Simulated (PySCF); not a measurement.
**Telling isomers of C4H5FO3Si apart by NMR**

Computational details: structure optimised with GFN2-xTB, shielding tensors at PBE0/pcSseg-1 (GIAO), in PySCF 2.14 (no relativistic terms, one conformer, equivalent nuclei averaged, no solvent).

Scale: TMS for $^{1}$H, $^{13}$C (reference shieldings calculated alike). Splittings of carbon signals by F and P are missing where no couplings were computed. Where no couplings were computed, multiplicities follow the n + 1 count of equivalent neighbours, and m marks all less simple cases (inequivalent or close neighbours, rings, F or P nearby). Shifts are as computed. Against solution values, carbons near 30 ppm lie about +3 ppm off and those near 130 ppm about +5 ppm. Of 1211 compounds with measured shifts, 218 miss one by over three times the rms of a fit or turn the order of signals round; such compounds aren't used in these exercises. OH and NH positions are gas-phase values without hydrogen bonding to other molecules.

(1) Tabulate the signals of `C=CC(=O)[Si@H](F)OC=O`, `O=C1OCOC=C1[SiH2]F`, `O=C1OCC=C1O[SiH2]F`, `O=CC1=C(O[SiH2]O)[C@@H]1F` and their relative energies.

(2) What is the quickest way to tell O=C1OCOC=C1[SiH2]F from O=CC1=C(O[SiH2]O)[C@@H]1F?

(3) What is the quickest way to tell C=CC(=O)[Si@H](F)OC=O from O=C1OCC=C1O[SiH2]F?

(4) What is the quickest way to tell C=CC(=O)[Si@H](F)OC=O from O=C1OCOC=C1[SiH2]F?

Answers

(1) 
```json
{"SMILES": "C=CC(=O)[Si@H](F)OC=O", "carbon types": "1×C 2×CH 1×CH2", "δC": "223.9, 162.6, 140.1, 136.9", "δH": "8.19 (m, 1H), 7.42 (m, 1H), 6.79 (m, 1H), 6.06 (m, 1H), 5.13 (m, 1H)", "E rel. (kcal/mol)": "12.1"}
{"SMILES": "O=C1OCOC=C1[SiH2]F", "carbon types": "2×C 1×CH 1×CH2", "δC": "172.5, 166.1, 107.8, 93.4", "δH": "7.36 (m, 1H), 5.93 (s, 2H), 5.46 (m, 2H)", "E rel. (kcal/mol)": "23.7"}
{"SMILES": "O=C1OCC=C1O[SiH2]F", "carbon types": "2×C 1×CH 1×CH2", "δC": "179.8, 150.9, 121.3, 72.7", "δH": "6.18 (t, 1H), 5.33 (m, 2H), 5.17 (m, 2H)", "E rel. (kcal/mol)": "0.0"}
{"SMILES": "O=CC1=C(O[SiH2]O)[C@@H]1F", "carbon types": "2×C 2×CH", "δC": "186.4, 166.2, 94.6, 70.7", "δH": "10.46 (br s, 1H), 9.49 (m, 1H), 5.43 (m, 1H), 5.35 (d, 1H), 5.11 (d, 1H)", "E rel. (kcal/mol)": "64.4"}
```

Energies are electronic energies at PBE0/pcSseg-1 on these geometries, without zero-point or thermal terms, each for the one conformer computed, which needn't be the lowest.

(2) Both give the same number of carbon signals, but DEPT or the intensities differ. The first has an sp3 carbon bearing two oxygens (CH2) at 93.4 ppm, the second a three-membered-ring carbon (CH) at 70.7 ppm. Their most deshielded carbons lie at 172.5 and 186.4 ppm. In the proton spectra the most deshielded non-exchanging signals are 7.36 (m, 1H) and 9.49 (m, 1H).

(3) Both give the same number of carbon signals, but DEPT or the intensities differ. The first has a β carbon of a C=C–C=O unit (CH2) at 136.9 ppm, the second an alkene carbon bearing oxygen (C) at 150.9 ppm. Their most deshielded carbons lie at 223.9 and 179.8 ppm. In the proton spectra the most deshielded non-exchanging signals are 8.19 (m, 1H) and 6.18 (t, 1H).

(4) Both give the same number of carbon signals, but DEPT or the intensities differ. The first has a carbonyl carbon (C) at 223.9 ppm, the second a β carbon of an enol-ether or enamine type C=C (C) at 107.8 ppm. Their most deshielded carbons lie at 223.9 and 172.5 ppm. In the proton spectra the most deshielded non-exchanging signals are 8.19 (m, 1H) and 7.36 (m, 1H).

Run times: 4 timed runs behind this (PBE0/pcSseg-1 NMR shielding; inputs of 14 atoms) took 30 to 53 s of wall time each, on one thread of various Arm Neoverse processors. The hosts were shared, so the times are rough.
